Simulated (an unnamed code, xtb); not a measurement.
# Ranking isomers of C7H11+

8 gas-phase structures of C7H11+, from a drawn sample of its isomers (lower ones may exist). Each was relaxed with GFN2-xTB; where two conformers were screened, the lower at r2SCAN-D4/def2-SVP is listed:

A. `CC1=CCCC[CH+]1`, a singlet
B. `CC1=C[C+](C)[C@@H]1C`, a singlet
C. `C/C=C/C=C\[CH+]C`, a singlet
D. `C[C+]1C[C@@H]2C[C@@H]2C1`, a singlet
E. `C=C[C+]1CCCC1`, a singlet
F. `CCC1=C[CH+]CC1`, a singlet
G. `C[C+]1C=C[C@H](C)C1`, a singlet
H. `CCC1=CCC[CH+]1`, a singlet

Make a reasoned guess at their ranking by r2SCAN-D4/def2-SVP single-point energy.

Calculated order at r2SCAN-D4/def2-SVP: G (0.000), F (0.034), A (0.349), H (0.376), C (0.614), E (0.670), B (1.017), D (1.089) eV. Less than 1 kcal/mol parts G and F; A and H, so the order within those pairs means little.

Energies above the lowest of each column, in eV; the last columns are at B3LYP/def2-SVP geometries and were run for some of them only (a dash: not run or not comparable):

```csv
structure,GFN2-xTB,HF/STO-3G,r2SCAN-D4/def2-SVP,B3LYP/def2-SVP,CCSD(T)/def2-SVP + ΔMP2/def2-TZVPP
G,0.000,0.000,0.000,0.000,0.000
F,0.060,0.043,0.034,0.025,0.050
A,0.388,0.395,0.349,0.322,0.353
H,0.398,0.446,0.376,0.356,0.339
C,1.063,1.804,0.614,0.404,0.702
E,0.584,0.574,0.670,0.617,–
B,1.102,1.263,1.017,–,–
D,0.465,1.059,1.089,–,–
```

Every level run on G puts it lowest or level with the lowest. CCSD(T)/def2-SVP + ΔMP2/def2-TZVPP orders those it was run on as G (0.000), F (0.050), H (0.339), A (0.353), C (0.702) eV. Less than 1 kcal/mol parts H and A, so the order within that pair means little. Flexible structures stand in one conformer each, not always the lowest. Frequencies (GFN2-xTB) were run for A, C, F, G, H alone. ΔMP2 is the change of the MP2 energy from the smaller to the larger basis.

Over these structures GFN2-xTB departs from r2SCAN-D4/def2-SVP by 0.172 eV on average once a common shift is removed. The r2SCAN-D4/def2-SVP energy: about 1.7 s on a shared host (unnamed code).

Hardware used for the timed runs behind this: 4 threads of Arm Neoverse V2. The machines were shared, and the unnamed code was a development build.
